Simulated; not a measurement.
Results of a calculation; reference values are marked as such.
Task: All-electron atom: Bh4+ in [Rn] 5f14 6d3. Code: a radial shooting solver on a logarithmic mesh with Libxc functionals. Model: scalar-relativistic Kohn-Sham, exchange-only PBE, spin-polarised, spherical densities, point nucleus; open shells are filled with parallel spins first (spin-orbit coupling, left out, can overturn this in heavy ions). Some entries of the table are withheld. Estimate them.

orbital,occ.,eigenvalue (eV),r(max) (bohr)
1s down,1,-170837.8,0.005884
1s up,1,-170837.8,0.005884
2s up,1,-34047.06,0.03729
2s down,1,-34046.97,0.03729
2p up,3,-26247.33,0.03390
2p down,3,-26247.25,0.03390
3s up,1,-9026.633,0.1073
3s down,1,-9026.608,0.1073
3p up,3,-6934.339,0.1147
3p down,3,-6934.315,0.1147
3d up,5,-5567.865,0.09468
3d down,5,-5567.808,0.09468
4s up,1,-2533.974,0.2378
4s down,1,-2533.904,0.2378
4p up,3,-1857.163,0.2632
4p down,3,-1857.101,0.2632
4d up,5,-1336.544,0.2658
4d down,5,-1336.469,0.2658
4f up,7,-834.6256,0.2251
4f down,7,-834.5553,0.2251
5s up,1,-652.2570,0.4776
5s down,1,-652.0817,0.4776
5p up,3,-430.8657,0.5431
5p down,3,-430.7190,0.5431
5d up,5,-246.0008,0.6002
5d down,5,-245.8542,0.6003
6s up,1,-139.1056,0.9726
6s down,1,-138.1290,0.9700
6p up,3,-84.3264,1.188
6p down,3,-82.3817,1.180
5f up,7,-76.7257,0.6861
5f down,7,-76.2632,0.6855
6d up,3,(1),1.578
7s up,0,-41.4706,2.187
6d down,0,(2),1.563
7s down,0,-39.0591,2.207
7p up,0,-29.3985,2.807
7d up,0,-18.6997,3.893
6f up,0,-17.9352,3.027

Result: 
(1) 6d up eigenvalue (eV): -42.2806
(2) 6d down eigenvalue (eV): -39.6090

The calculation behind this took 0.57 s on one thread (processor not recorded).
